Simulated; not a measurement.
The numbers below are computed, except where a source is named.
Neutral dysprosium, configuration [Kr] 4d10 4f10 5s2 5p5 6s2 7s1 (not the ground configuration). Code: a radial shooting solver on a logarithmic mesh with Libxc functionals. Model: Dirac Kohn-Sham, PBE, spin-unpolarised, spherical densities, point nucleus; open shells are shared between the two j in proportion to 2j + 1.

Normalised radial functions P(r) = r R(r) (large component), r in bohr:

```
   r/bohr * 5p3/2, o 4f7/2, + 6p1/2 (the largest magnitude, 1.04, reaches the edge; | marks zero, & curves that meet)
 0.001757                             &
 0.002908                             &
 0.004776                             &
 0.007905                             &*
  0.01309                             o+*
  0.02166                             o+ *
  0.03586                             o +  *
  0.05936                             o+   *
  0.09825                            &| o
   0.1613                     *    +  |      o
   0.2671                            *+                o
   0.4421                             |   +       *              o
   0.7318                          *+ |                         o
    1.211      *                +     |               o
    2.005             *               |  +   o
    3.319                         *   | o          +
    5.451                             &         +
    9.023                             &  +
    14.94                             &
    24.72                             &
```

5p3/2: eigenvalue -31.574 eV, 3 radial nodes at r = 0.0933, 0.272, 0.686 bohr, <r> = 1.54 bohr, 90 % of the charge inside 2.27 bohr. 4f7/2: eigenvalue -10.923 eV, 0 radial nodes, <r> = 0.858 bohr, 90 % of the charge inside 1.49 bohr. 6p1/2 (empty): eigenvalue -3.779 eV, 4 radial nodes at r = 0.0862, 0.256, 0.635, 1.76 bohr, <r> = 4.47 bohr, 90 % of the charge inside 6.68 bohr.

Cost: the run behind this took 0.15 s of wall time on one thread (processor not recorded).
